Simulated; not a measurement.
`C=C[Si](N)(F)Cl` + H–F → `C=C[Si](F)(F)Cl` + NH₃ at 700 K and 1 bar (ligand exchange at the Si–N bond).

Computed with an electronic-structure code on PBE0-D4/def2-TZVP structures; ΔE is electronic, products minus reactants. CCSD(T)/CBS is the MP2 limit (def2-TZVPP, def2-QZVPP) plus CCSD(T) − MP2 in def2-TZVPP, frozen cores. This one scheme is used for every species. Each species was taken in one conformer, which may not be the lowest.

```csv
species,CCSD(T)/CBS energy (Eh),H − E (kJ/mol),S (J/(mol·K))
`C=C[Si](N)(F)Cl`,-982.61807,282.5,501.8
H–F,-100.39570,45.2,198.5
`C=C[Si](F)(F)Cl`,-1026.53542,209.7,469.0
NH₃,-56.50880,116.9,226.5
```

H − E and S are ideal-gas, rigid-rotor, harmonic terms from PBE0-D4/def2-TZVP, for one conformer and one mirror image of each species. 1 Eh = 2625.50 kJ/mol, R = 8.31446 J/(mol·K).

By hand: ΔE, ΔH, ΔS and ΔG.

ΔE = (-1026.53542) + (-56.50880) − (-982.61807) − (-100.39570) = -0.03045 Eh = -79.9 kJ/mol. Δ(H − E) = 209.7 + 116.9 − 282.5 − 45.2 = -1.1, so ΔH = -81.0 kJ/mol. ΔS = 469.0 + 226.5 − 501.8 − 198.5 = -4.8 J/(mol·K). ΔG = -81.0 − 700 × (-4.8)/1000 = -77.6 kJ/mol.

By hand: the equilibrium constant, and the temperature at which ΔG would vanish if ΔH and ΔS stayed fixed.

log₁₀ K = −ΔG/(RT ln 10) = 5.8. ΔG = 0 at ΔH/ΔS = 16875 K, far beyond where these terms or the molecules hold.

The number of gas molecules stays the same, so ΔS is small and ΔH decides. A doubt of 5 kJ/mol in ΔE shifts log₁₀ K by 0.4 here. Other conformers and mirror images would add mixing entropy, several J/(mol·K) or more a flexible species. These are equilibria of isolated gas molecules and say nothing of rates. Largest T1 diagnostic: 0.011 (customary marks: 0.02 for closed shells, 0.045 for open ones).

Wall times of runs on species here (2 to 11 atoms): PBE0-D4/def2-TZVPP single point (4 runs), 0.15 to 3.9 s each on 2 to 4 threads; PBE0-D4/def2-TZVP relaxation (4 runs), 0.76 to 47 s each on 2 to 4 threads; MP2/def2-QZVPP single point (2 runs), 20 to 28 s each on 4 threads; CCSD(T)/def2-TZVPP single point (4 runs), 0.25 s to 4.8 min each on 2 to 4 threads. They ran on AMD EPYC 7R13 or Arm Neoverse V2 (where recorded). Some hosts were shared, so the times are rough. The program was a development build.
